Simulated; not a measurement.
Program: an electronic-structure code. Geometries: PBE0-D4/def2-TZVP. ΔE: electronic, gas phase. CBS: MP2 limit from def2 TZ/QZ plus the TZ coupled-cluster correction, frozen cores. DFT in def2-TZVPP. B3LYP here is the variant with VWN-RPA as its local correlation; programs differ in this. HSE06 is defined as in plane-wave codes. For Ge outer-core shells are correlated without core-valence functions, which leaves a few kJ/mol of doubt a bond. Scalar relativity is left out up to krypton. Each species was taken in one conformer, which may not be the lowest.

`O=C(S)[NH][GeH3]` + `O[SiH](F)F` → `F[SiH](F)[O][GeH3]` + `NC(=O)S`  (ligand exchange at a Ge–N bond)

Problem. Is it downhill or uphill in electronic energy at CCSD(T)/CBS, and by how much? (Estimate.)

Solution. The calculation gave: Downhill: ΔE = -3.0 kcal/mol.

Problem. What do these levels give: PBE-D4, PBE0-D4, B3LYP-D4, r2SCAN0-D4, CAM-B3LYP-D4, ωB97M-V, PBE, r2SCAN, r2SCANh, HSE06, HF/CBS(def2), MP2/CBS(def2)? (An estimate is asked.)

Solution. Computed: PBE-D4 -3.1, PBE0-D4 -3.4, B3LYP-D4 -4.6, r2SCAN0-D4 -3.9, CAM-B3LYP-D4 -4.7, ωB97M-V -3.8, PBE -3.4, r2SCAN -3.9, r2SCANh -3.9, HSE06 -3.6, HF/CBS(def2) -7.7, MP2/CBS(def2) -2.3 kcal/mol.

Largest T1 diagnostic among the species: 0.015.

In def2-TZVPP, CCSD(T) changes the Hartree–Fock value by +4.2 kcal/mol (the triples alone add +0.7 kcal/mol) and MP2 changes it by +4.8 kcal/mol. Leaving LDA and LC-ωPBE aside and taking each functional with its dispersion term where it has one, the values, not all of them listed here, spread over 2.6 kcal/mol, from BHLYP-D4 to revPBE-D4. LDA lies +1.6 kcal/mol from PBE without D4.

Wall-clock times of runs on species here (6 to 10 atoms): PBE-D4/def2-TZVPP single point (4 runs), 1.6 to 4.1 s each; BHLYP-D4/def2-TZVPP single point (4 runs), 1.9 to 6 s each; B97M-V/def2-TZVPP single point (4 runs), 4.9 to 15 s each; CCSD(T)/def2-TZVPP single point (4 runs), 24 s to 6.3 min each. They ran on 2 to 4 threads of various Arm Neoverse processors (where recorded). Some hosts were shared, and the program was a development build.
